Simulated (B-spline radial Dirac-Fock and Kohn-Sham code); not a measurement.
# Md³⁺ 4f7/2: cross section and angular parameters

System: mendelevium as Md³⁺ in the configuration [Rn] 5f12; threshold 640.6 eV (orbital energy of the model). Model: Dirac-Hartree-Slater photoionisation with a Latter tail; cross sections with all multipoles, angular parameters from the dipole term and its interference with E2. Program: an atomic code on a B-spline grid.

Input of the calculation (task.json; shells as n, l, electrons):

```json
{"items": [{
  "Z": 101,
  "q": 3,
  "cfg": [[1, 0, 2], [2, 0, 2], [2, 1, 6], [3, 0, 2], [3, 1, 6], [3, 2, 10], [4, 0, 2], [4, 1, 6], [4, 2, 10], [4, 3, 14], [5, 0, 2], [5, 1, 6], [5, 2, 10], [5, 3, 12], [6, 0, 2], [6, 1, 6]],
  "A": 258,
  "rrms": 5.8921,
  "do": "xps",
  "hv": [50.6, 60, 80, 100, 111.0, 200, 215.0, 226.0, 323.0, 476.0, 600, 676.0, 1020.0, 1050.0, 1480.0, 1640.0, 1760.0, 2640.0, 2680.0, 4910.0, 6050.0, 6740.0, 7760.0, 8047.8, 9590.0, 9650.0, 10100.0, 11500.0, 12000, 15000]
}]}
```

Run with: `python xray2_run.py task.json out`

| hν (eV) | σ (kb) | β | γ | δ |
| --- | --- | --- | --- | --- |
| 676 | 293 | 1.577 | 0.103 | -0.003 |
| 1020 | 1450 | 0.455 | -0.059 | -0.002 |
| 1050 | 1370 | 0.482 | -0.064 | -0.001 |
| 1480 | 631 | 0.786 | -0.065 | 0.028 |
| 1640 | 484 | 0.855 | -0.043 | 0.038 |
| 1760 | 401 | 0.896 | -0.021 | 0.045 |
| 2640 | 123 | 1.040 | 0.194 | 0.088 |
| 2680 | 118 | 1.042 | 0.204 | 0.090 |
| 4910 | 15.9 | 1.040 | 0.761 | 0.173 |
| 6050 | ? | ? | ? | ? |
| 6740 | 5.08 | 0.977 | 1.111 | 0.237 |
| 7760 | 3.00 | 0.942 | 1.270 | 0.271 |
| 8047.8 | 2.61 | 0.932 | 1.311 | 0.281 |
| 9590 | 1.33 | 0.881 | 1.506 | 0.332 |
| 9650 | 1.30 | 0.879 | 1.513 | 0.334 |
| 10100 | 1.08 | 0.866 | 1.562 | 0.349 |
| 11500 | 0.648 | 0.826 | 1.702 | 0.394 |
| 12000 | 0.547 | 0.812 | 1.747 | 0.410 |
| 15000 | 0.220 | 0.741 | 1.972 | 0.504 |

Q: Give the values at 6050 eV.

A: σ = 7.56 kb, β = 1.002, γ = 0.989, δ = 0.213.
